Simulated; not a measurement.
Reactions of CH5NOSi (`N=C[SiH2]O`).

Calculated with an electronic-structure code (gas phase, PBE0-D4/def2-TZVP geometries, no zero-point term in ΔE). CCSD(T)/CBS is the MP2 limit (def2-TZVPP, def2-QZVPP) plus CCSD(T) − MP2 in def2-TZVPP, frozen cores. This one scheme is used for every species. Functionals use def2-TZVPP. B3LYP here is the variant with VWN-RPA as its local correlation; programs differ in this. For Br, Se outer-core shells are correlated without core-valence functions, which leaves a few kJ/mol of doubt a bond. Scalar relativity is left out up to krypton. One conformer a species, not always the lowest.

| reaction | CCSD(T)/CBS(def2) (kJ/mol) |
| --- | --- |
| `N=C[SiH2]O` + `CBr` → `N=C[SiH2]CBr` + H₂O | 99 |
| `N=C[SiH2]O` + NH₃ → `N=C[SiH2]N` + H₂O | ? |
| `N=C[SiH2]O` + `CO[SiH](O)O` → `CO[SiH](O)O[SiH2]O` + `C=N` | -133 |
| `N=C[SiH2]O` + H₂Se → `N=C[SiH2][SeH]` + H₂O | ? |
| `N=C[SiH2]O` + `Cl[SiH2]Cl` → `O[SiH2][SiH](Cl)Cl` + `C=N` | 8 |
| `N=C[SiH2]O` + H₂ → `C=N` + `O[SiH3]` | -16 |
| `N=C[SiH2]O` → `N=CO` + `[SiH2]` | 327 |
| `N=C[SiH2]O` + H–F → `N=C[SiH2]F` + H₂O | -32 |
| `N=C[SiH2]O` + `O[SiH2]F` → `O[SiH2]O[SiH2]F` + `C=N` | -128 |
| `N=C[SiH2]O` + H₂ → `N=C[SiH3]` + H₂O | ? |

Task: Fill in the missing values. (Best estimate.)

Result: Computed: `N=C[SiH2]O` + NH₃ → `N=C[SiH2]N` + H₂O: +49.4 kJ/mol; `N=C[SiH2]O` + H₂Se → `N=C[SiH2][SeH]` + H₂O: +31.1 kJ/mol; `N=C[SiH2]O` + H₂ → `N=C[SiH3]` + H₂O: +80.0 kJ/mol.

Largest T1 diagnostic: 0.014, for `[SiH2]`.

Wall times of runs on species here (2 to 15 atoms): PBE0-D4/def2-TZVPP single point (22 runs), 0.05 to 4.7 s each on 2 to 4 threads, plus one NVIDIA H100 GPU for one of the runs; PBE0-D4/def2-TZVP vibrational analysis (19 runs), 0.15 s to 2.6 min each on 2 to 4 threads. They ran on various AMD EPYC and Arm Neoverse processors (where recorded). Some hosts and some GPUs were shared, and the program was a development build.
